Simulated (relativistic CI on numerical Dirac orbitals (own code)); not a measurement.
## Hyperfine structure of Ac¹⁰⁺, mass number 227

Computed by Dirac-Coulomb-Breit CI, orbitals from a KLI potential per configuration, a model potential for QED, unscaled Slater integrals (own radial code, finite nucleus).

Configurations in the expansion (outside the closed core [Xe] 4f14): 5d¹⁰6s, 5d¹⁰6p, 5d¹⁰6d, 5d¹⁰5f, 5d⁹6s², 5d¹⁰6f, 5d⁹6s5f, 5d¹⁰6g, 5d¹⁰7s, 5d⁹6s6p, 5d¹⁰7p, 5d⁹6s5g. Double excitations out of closed p, d and f shells are left out; levels of such configurations are missing from the list, as are those of other unlisted configurations, and high levels can miss mixing partners.

Nuclear spin I = 3/2, μ = 1.1 μN, Q = 1.74 b (tables of Stone and Pyykkö). The electronic factors are computed for point nuclear moments, without core polarisation or the Bohr-Weisskopf and QED corrections.

| Level | E (eV) | A (GHz) | B (GHz) |
| --- | --- | --- | --- |
| 5d¹⁰6s ²S1/2 | 0.0000 | 162 |  |
| 5d¹⁰6p ²P°1/2 | 18.3097 | 47 |  |
| 5d¹⁰6p ²P°3/2 | 28.6291 | 3.932 | 18.3 |
| 5d¹⁰5f ²F°5/2 | 37.3115 | 0.6111 | 1.4 |
| 5d¹⁰5f ²F°7/2 | 37.8682 | 0.3135 | 1.53 |
| 5d⁹6s² ²D5/2 | 52.8350 | 2.146 | -10.8 |
| 5d¹⁰6d ²D3/2 | 55.9559 | 1.563 | 2.12 |
| 5d¹⁰6d ²D5/2 | 57.7328 | 0.5689 | 2.56 |

Levels with J = 0, under 50 % of one LS term, or S terms without an open s electron are left out. Small factors come from cancelling terms and can be off by tens of per cent or more.

At this charge transitions that keep the count of f electrons are usually good to a few per cent. Levels and lines within the n = 5 or 6 shells can be off by up to 10 % or somewhat more, and those that change n by about 2 %, since core polarisation is missing. Levels that differ in their count of f electrons can be misplaced by several ten thousand cm⁻¹, since the correlation energy of f electrons is missing or only estimated; rates across such gaps can be off by orders of magnitude.

Problem. Give the hyperfine levels of 5d¹⁰6s ²S1/2 relative to its centre of gravity.

Solution. With K = F(F + 1) − I(I + 1) − J(J + 1), E = AK/2: F = 1: -202.4, F = 2: 121.5 GHz.

LS names give the leading component of a level, which can be under half, so a name can repeat, a term be missing and a line seem to break the LS rules.

Time and hardware: the run behind this took 1.3 s of wall time on one thread of Intel Xeon Platinum 8375C (Ice Lake). The host was shared with other jobs, which can slow a run.
